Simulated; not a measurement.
The lead ion Pb54+, 28 electrons, occupied as [Ar] 3d9.75 4d0.25 (fractional occupations, a model configuration).

Method: Dirac Kohn-Sham, PBEsol, spin-unpolarised, spherical densities, point nucleus; open shells are shared between the two j in proportion to 2j + 1; computed with a radial shooting solver on a logarithmic mesh with Libxc functionals.

Energy parts (hartree):
| part | energy |
|---|---|
| total | -18596.9103 |
| kinetic | 21943.0767 |
| electron-nucleus | -43403.0895 |
| Hartree | 3129.6045 |
| exchange-correlation | -266.5020 |

Orbitals (lengths in bohr, moments of r in powers of bohr; r(90%) holds 90 % of the orbital's charge):
1s1/2: occ. 2; eigenvalue (hartree) -3347.870; r(90%) 0.0294; <1/r> 101.4; <r> 0.01605; small-component weight 9.79e-02
2s1/2: occ. 2; eigenvalue (hartree) -690.5626; r(90%) 0.105; <1/r> 25.14; <r> 0.06674; small-component weight 2.27e-02
2p1/2: occ. 2; eigenvalue (hartree) -668.2773; r(90%) 0.0915; <1/r> 25.07; <r> 0.05473; small-component weight 2.28e-02
2p3/2: occ. 4; eigenvalue (hartree) -587.3511; r(90%) 0.103; <1/r> 20.02; <r> 0.06358; small-component weight 2.00e-02
3s1/2: occ. 2; eigenvalue (hartree) -245.1142; r(90%) 0.250; <1/r> 9.432; <r> 0.1702; small-component weight 7.97e-03
3p1/2: occ. 2; eigenvalue (hartree) -235.3883; r(90%) 0.241; <1/r> 9.337; <r> 0.1605; small-component weight 7.90e-03
3p3/2: occ. 4; eigenvalue (hartree) -216.3817; r(90%) 0.261; <1/r> 8.021; <r> 0.1753; small-component weight 7.16e-03
3d3/2: occ. 3.9; eigenvalue (hartree) -200.9835; r(90%) 0.234; <1/r> 7.900; <r> 0.1516; small-component weight 7.00e-03
3d5/2: occ. 5.85; eigenvalue (hartree) -196.8553; r(90%) 0.240; <1/r> 7.607; <r> 0.1561; small-component weight 6.80e-03
4s1/2: occ. 0; eigenvalue (hartree) -122.4840; r(90%) 0.473; <1/r> 4.663; <r> 0.3342; small-component weight 3.71e-03
4p1/2: occ. 0; eigenvalue (hartree) -118.2837; r(90%) 0.470; <1/r> 4.596; <r> 0.3286; small-component weight 3.64e-03
4p3/2: occ. 0; eigenvalue (hartree) -111.5913; r(90%) 0.498; <1/r> 4.131; <r> 0.3492; small-component weight 3.41e-03
4d3/2: occ. 0.1; eigenvalue (hartree) -105.2201; r(90%) 0.485; <1/r> 4.028; <r> 0.3333; small-component weight 3.27e-03
4d5/2: occ. 0.15; eigenvalue (hartree) -103.7473; r(90%) 0.492; <1/r> 3.925; <r> 0.3390; small-component weight 3.21e-03

The highest occupied level is 4d5/2 at -2823.1 eV. The configuration is held as typed, so some empty levels lie below it. Summed over all electrons, <r^2> = 0.6099 bohr^2, which gives a Langevin (diamagnetic) susceptibility term of -0.483 x 10^-6 cm^3/mol.

Run time: the calculation behind this needed 0.14 s of wall time on one thread (processor not recorded).
